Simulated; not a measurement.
Reactions of C$_{2}$H$_{9}$BSSi (`BC[SiH2]SC`).

Calculated with an electronic-structure code (gas phase, PBE0-D4/def2-TZVP geometries, no zero-point term in ΔE). CBS: MP2 limit from def2 TZ/QZ plus the TZ coupled-cluster correction, frozen cores. This one scheme is used for every species. Elements past krypton have def2 core potentials. For I outer-core shells are correlated without core-valence functions, which leaves a few kJ/mol of doubt a bond. One conformer a species, not always the lowest. Close contacts that the SMILES don't draw, and that count in the energies: S···B 2.10 Å in `BC[SiH2]SC`; S···B 2.12 Å in `CB[SiH](C)S`.

Question: Order these by ΔE at CCSD(T)/CBS, lowest first. (An estimate is asked.)
A. `BC[SiH2]SC` + `[NH2][AlH2]` → `BC[SiH2][NH][AlH2]` + CH₃SH
B. `BC[SiH2]SC` + `O[Si](O)(F)F` → `B[Si](O)(O)F` + `CS[SiH2]CF`
C. `BC[SiH2]SC` → `CB[SiH](C)S`
D. `BC[SiH2]SC` + `O[SiH3]` → `BCO[SiH3]` + `CS[SiH3]`
E. `BC[SiH2]SC` + `CC(C)I` → `CS[SiH2]I` + `BCC(C)C`
F. `BC[SiH2]SC` → `CBS[SiH2]C`
G. `BC[SiH2]SC` + H₂ → `BC[SiH3]` + CH₃SH
H. `BC[SiH2]SC` + `CB(Cl)CF` → `BCB(C)Cl` + `CS[SiH2]CF`

Answer: F (-137.7 kJ/mol), E (-61.9 kJ/mol), C (-20.1 kJ/mol), A (+4.0 kJ/mol), H (+18.4 kJ/mol), G (+42.8 kJ/mol), D (+122.3 kJ/mol), B (+322.6 kJ/mol).

Largest T1 diagnostic: 0.012, for `CBS[SiH2]C`.

Wall times of runs on species here (2 to 16 atoms): PBE0-D4/def2-TZVP relaxation (19 runs), 0.15 s to 2.7 min each; PBE0-D4/def2-TZVP vibrational analysis (17 runs), 0.15 s to 4.5 min each. They ran on 2 to 4 threads of various Arm Neoverse and Intel Xeon processors (where recorded). Some hosts were shared, and the program was a development build.
